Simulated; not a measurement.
The numbers below are computed, except where a source is named.
The xenon ion Xe11+, configuration [Ar] 3d9 4s2 4p6 4d8 (not the ground configuration).

Code: a radial shooting solver on a logarithmic mesh with Libxc functionals. Model: non-relativistic Kohn-Sham, PBE, spin-polarised, spherical densities, point nucleus; open shells are filled with parallel spins first (spin-orbit coupling, left out, can overturn this in heavy ions); relativity is left out, which matters for an element this heavy.

Energy parts (hartree):
total: -7172.90850
kinetic: 7170.69891
electron-nucleus: -16671.78614
Hartree: 2500.79841
exchange-correlation: -172.61968

Orbitals (lengths in bohr, moments of r in powers of bohr):
orbital  occ.  eigenvalue (hartree)      <r^4>
1s up       1             -1219.126  2.836e-06
1s down     1             -1219.124  2.836e-06
2s up       1             -192.6928  0.0004992
2s down     1             -192.5602  0.0004988
2p up       3             -181.8824  0.0003241
2p down     3             -181.7853  0.0003237
3s up       1             -45.86967    0.01996
3s down     1             -45.75391    0.01998
3p up       3             -41.33936    0.01886
3p down     3             -41.21688    0.01889
3d up       5             -32.99719    0.01468
3d down     4             -32.84307    0.01474
4s up       1             -13.90086     0.4784
4s down     1             -13.79103     0.4818
4p up       3             -12.22285     0.5535
4p down     3             -12.11426     0.5587
4d up       5              -9.29701     0.7677
4d down     3              -9.19121     0.7812

The highest occupied level is 4d down at -250.11 eV. Virial ratio -V/T = 2.00031. Summed over all electrons, <r^2> = 12.32 bohr^2, which gives a Langevin (diamagnetic) susceptibility term of -9.76 x 10^-6 cm^3/mol.

The run behind this took 0.14 s of wall time on one thread (processor not recorded).
